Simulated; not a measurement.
A set of 12 reactions (group exchange), with CCSD(T)/CBS values in kJ/mol:

```tsv
reaction	ΔE
`C[O][Ge][NH2]` + `FCS` → `C[O][Ge][F]` + `NCS`	-66.7
`CO[SiH](F)[SiH3]` + `C/C=C/S` → `[SiH3]/C=C\S` + `CO[SiH](C)F`	-56.6
`CN(C)[SiH2]O` + CH₄ → `C[SiH2]N(C)C` + H₂O	111.3
`O[CH2][GeH2][SiH3]` + `[CH2]1[NH][GeH2]1` → `[SiH3][CH]1[NH][GeH2]1` + `O[CH2][GeH3]`	10.6
`FCCBS` + `FC[SiH2]F` → `FC[SiH2]BS` + `FCCF`	234.5
`B[Se][SiH2]C` + `CC` → `CC[SiH2]C` + `B[SeH]`	72.3
`NC[SiH3]` + `C[O][Hf]([Cl])([Cl])[Cl]` → `[SiH3][O][Hf]([Cl])([Cl])[Cl]` + `CCN`	-175.0
`C=[CH][Ge]([F])([F])[F]` + `CCCl` → `C=CCCCl` + `[F][GeH]([F])[F]`	38.3
`[Cl][InH][SeH]` + `C=CCC(F)S` → `FC(S)[SeH]` + `C=C[CH2][InH][Cl]`	147.7
`C#[C][GeH2][CH3]` + `[NH2][GaH][CH]=O` → `C#[C][GeH2][GaH][NH2]` + `CC=O`	-62.6
`S=C=[N][GeH3]` + `C/C=N/C` → `C/C=[N]\[GeH3]` + `CN=C=S`	61.6
`O[SiH](O)CF` + `CCl` → `O[SiH](O)CCl` + `CF`	-17.5
```

Calculated with an electronic-structure code (gas phase, PBE0-D4/def2-TZVP geometries, no zero-point term in ΔE). CCSD(T)/CBS is the MP2 limit (def2-TZVPP, def2-QZVPP) plus CCSD(T) − MP2 in def2-TZVPP, frozen cores. This one scheme is used for every species. Double bonds are as drawn, so ΔE can hold a change between cis and trans. DFT in def2-TZVPP. B3LYP here is the variant with VWN-RPA as its local correlation; programs differ in this. def2 core potentials past Kr. For Ga, Ge, Hf, In, Se outer-core shells are correlated without core-valence functions, which leaves a few kJ/mol of doubt a bond. Scalar relativity is left out up to krypton. Each species was taken in one conformer, which may not be the lowest.

Problem. Give the mean, mean absolute and largest difference (level minus CCSD(T)/CBS, kJ/mol) for: r2SCAN-D4, PBE0-D4, B3LYP-D4, ωB97X-V, ωB97M-V, B2PLYP, PBE, r2SCAN, PBE0, B3LYP, SCS-MP2/def2-TZVPP, CCSD(T)/def2-TZVPP, MP2/def2-QZVPP, MP2/CBS(def2). (Best estimate.)

Solution. The calculation gave: 
```
             level  mean  mean absolute  largest
         r2SCAN-D4   0.3            3.8     -9.1
           PBE0-D4  -0.4            6.2    -17.9
          B3LYP-D4  -0.2            3.9    -10.1
           ωB97X-V   0.5            3.8    -10.5
           ωB97M-V  -0.1            2.5      6.2
            B2PLYP   1.2            2.2      9.5
               PBE  -0.1            9.5    -25.6
            r2SCAN   0.6            3.9     -8.9
              PBE0   0.6            6.3    -17.1
             B3LYP   1.7            5.0     10.4
SCS-MP2/def2-TZVPP   0.4            3.3      7.1
CCSD(T)/def2-TZVPP   0.5            2.1     -4.1
    MP2/def2-QZVPP  -0.6            4.5     14.5
     MP2/CBS(def2)  -0.7            4.5     15.2
```

The largest T1 diagnostic in the set is 0.016, for `[NH2][GaH][CH]=O` (customary mark 0.02).

CCSD(T)/CBS is a level of theory with its own doubt, and the functionals carry their triple-zeta basis error, so these figures describe this set and don't rank the functionals.

Wall-clock times of runs on species here (3 to 16 atoms): PBE0-D4/def2-TZVPP single point (48 runs), 0.2 to 13 s each on 2 to 4 threads, plus one NVIDIA H100 GPU for 4 of the runs; wB97X-V/def2-TZVPP single point (48 runs), 0.5 to 27 s each on 2 to 4 threads, plus one NVIDIA H100 GPU for 4 of the runs; CCSD(T)/def2-QZVPP single point (8 runs), 1.4 s to 4.8 min each on 2 threads, plus one NVIDIA H100 GPU for 2 of the runs; PBE0-D4/def2-TZVP vibrational analysis (38 runs), 0.8 s to 4.3 min each on 2 to 4 threads, plus one NVIDIA H100 GPU for 2 of the runs. They ran on various AMD EPYC, Arm Neoverse and Intel Xeon processors (where recorded). Some hosts and some GPUs were shared, so the times are rough. The program was a development build.
